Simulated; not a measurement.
Spin states of hexamethyldisilane, started from a rough parent molecule geometry. Each multiplicity (1, 3) was relaxed separately from this start (or a copy with other small noise):

```xyz
26

C     -1.8694    -0.7541    -1.6631
Si    -1.1500    -0.1780     0.0508
C     -2.1323     1.3442     0.5987
C     -1.6424    -1.5787     1.3158
Si     1.1470     0.2011    -0.0294
C      1.8512     0.7654     1.6156
C      1.6148     1.5782    -1.2993
C      2.1296    -1.4110    -0.5344
H     -1.3975    -1.6740    -1.9924
H     -1.6646     0.0363    -2.4163
H     -2.9233    -0.9251    -1.6213
H     -3.1673     1.2445     0.6569
H     -1.7736     1.7854     1.5342
H     -1.8808     2.2404    -0.1329
H     -2.6309    -1.7490     1.3675
H     -1.1113    -2.4784     1.0847
H     -1.2746    -1.3018     2.3085
H      2.9185     0.9205     1.5918
H      1.3804     1.6690     2.0110
H      1.6611    -0.0023     2.4006
H      1.2392     1.2705    -2.3036
H      1.0980     2.4986    -1.0760
H      2.6707     1.7132    -1.4180
H      1.8119    -1.7563    -1.5556
H      1.9149    -2.2232     0.1355
H      3.1809    -1.2355    -0.6292
```

Charge 0. Energies are electronic, without zero-point terms. Runs at multiplicity 5 are not shown (unconverged, doubtful or too high), so this orders the listed states alone. The multiplicity alone is fixed; the spatial state is the one that the search reached.

Results with PBE0/def2-SVP (unrestricted):

```csv
state,ΔE (kcal/mol),<S²>,point group,bonding,Hessian
singlet,0.0,0.00,D3d,same bonds,minimum
triplet,73.8,2.00,C2h,"complex of C3H9Si + C3H9Si (closest contact H···H 3.1 Å), C[Si](C)C.C[Si](C)C",very flat minimum (lowest mode 16 cm⁻¹; its symmetry is not resolved)
```

- singlet: Bond lengths (Å): C1–Si2 1.894, C1–H9 1.102, C1–H10 1.102, C1–H11 1.103, Si2–C3 1.894, Si2–C4 1.894, Si2–Si5 2.361, C3–H12 1.103 (the first ones only); angles (°): Si2–C1–H9 111.3, Si2–C1–H10 111.3, Si2–C1–H11 110.8, H9–C1–H10 107.8, H9–C1–H11 107.7, H10–C1–H11 107.7, C1–Si2–C3 108.8, C1–Si2–C4 108.9 (the first ones only).
- triplet: Distances (Å): C1–Si2 1.888, C1–H9 1.101, C1–H10 1.101, C1–H11 1.105, Si2–C3 1.889, Si2–C4 1.888, C3–H12 1.105, C3–H13 1.101 (the first ones only); angles (°): Si2–C1–H9 110.7, Si2–C1–H10 111.5, Si2–C1–H11 110.6, H9–C1–H10 108.1, H9–C1–H11 107.9, H10–C1–H11 107.9, C1–Si2–C3 110.8, C1–Si2–C4 110.7 (the first ones only); closest contact between the pieces: H9···H22 3.12.

triplet: Which piece holds the spin is not read from the run.
triplet: Distances between the pieces and their soft modes are only loosely converged.
